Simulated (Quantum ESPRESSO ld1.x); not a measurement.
The run below uses ld1.x (Quantum ESPRESSO 7.5).

```
 &input
    zed=88.0,
    iswitch=1,
    rel=2,
    dft='REVPBE',
    config='[Kr] 4d10 4f5',
    rel_dist='average',
    verbosity='high',
    lsmall=.true.,
    prefix='ld1',
    max_out_wfc=37,
    file_charge='ld1.rho',
 /
```

Output (excerpt):

```
     Program LD1 v.7.5 starts

     --------------------------- All-electron run ----------------------------

     dirac relativistic calculation

     atomic number is 88.00
     dft =REVPBE   lsd =0 sic =0 latt =0  beta=0.20 tr2=1.0E-14
     Exchange-correlation= REVPBE
                           (   1   4   4   4   0   0   0)
     mesh =2137 r(mesh) = 100.55081 a.u. xmin = -8.00 dx = 0.00800
     1 Ry =  13.60569312 eV, c = 137.03599908

     n l j   nl                  e(Ry)          e(Ha)          e(eV)
     Spin orbit split results
     1 0 0.5 1S 1( 2.00)   -7750.733490858   -3875.366745429-105454.1013547
     2 0 0.5 2S 1( 2.00)   -1508.249669740    -754.124834870 -20520.7821593
     2 1 0.5 2P 1( 2.00)   -1455.759183396    -727.879591698 -19806.6127103
     2 1 1.5 2P 1( 4.00)   -1229.591865508    -614.795932754 -16729.4495886
     3 0 0.5 3S 1( 2.00)    -451.498076061    -225.749038031  -6142.9442685
     3 1 0.5 3P 1( 2.00)    -427.933954076    -213.966977038  -5822.3380561
     3 1 1.5 3P 1( 4.00)    -375.982675074    -187.991337537  -5115.5048966
     4 0 0.5 4S 1( 2.00)    -180.624444354     -90.312222177  -2457.5207604
     4 1 0.5 4P 1( 2.00)    -170.142432775     -85.071216388  -2314.9057275
     4 1 1.5 4P 1( 4.00)    -155.231805412     -77.615902706  -2112.0363074
     3 2 1.5 3D 1( 4.00)    -338.464948588    -169.232474294  -4605.0502234
     3 2 2.5 3D 1( 6.00)    -327.685933366    -163.842966683  -4458.3942501
     4 2 1.5 4D 1( 4.00)    -138.571465089     -69.285732545  -1885.3608296
     4 2 2.5 4D 1( 6.00)    -135.613116345     -67.806558173  -1845.1104444
     4 3 2.5 4F 1( 2.14)    -114.724049300     -57.362024650  -1560.9002086
     4 3 3.5 4F 1( 2.86)    -113.884898379     -56.942449190  -1549.4829787
     Averaged results
     1 0     1S 1( 2.00)   -7750.733490858   -3875.366745429-105454.1013547
     2 0     2S 1( 2.00)   -1508.249669740    -754.124834870 -20520.7821593
     2 1     2P 1( 6.00)   -1304.980971471    -652.490485735 -17755.1706292
     3 0     3S 1( 2.00)    -451.498076061    -225.749038031  -6142.9442685
     3 1     3P 1( 6.00)    -393.299768075    -196.649884037  -5351.1159498
     4 0     4S 1( 2.00)    -180.624444354     -90.312222177  -2457.5207604
     4 1     4P 1( 6.00)    -160.202014533     -80.101007267  -2179.6594474
     3 2     3D 1(10.00)    -331.997539454    -165.998769727  -4517.0566394
     4 2     4D 1(10.00)    -136.796455843     -68.398227921  -1861.2105985
     4 3     4F 1( 5.00)    -114.244534488     -57.122267244  -1554.3760772

     final scf error:  4.5E-15 reached in  39 iterations

     Etot =  -48569.384147 Ry,  -24284.692073 Ha, -660820.135873 eV

     Ekin =   58542.799153 Ry,   29271.399576 Ha,  796515.359833 eV
     Encl = -118954.806166 Ry,  -59477.403083 Ha,-1618462.588202 eV
     Eh   =   12611.756513 Ry,    6305.878256 Ha,  171591.688854 eV
     Exc  =    -769.133646 Ry,    -384.566823 Ha,  -10464.596357 eV
```

Run on one thread of a shared host, so times are rough (Intel(R) Xeon(R) Processor @ 2.60GHz): 0.83 s of CPU time, 0.87 s wall, 39 iterations on 2137 mesh points.
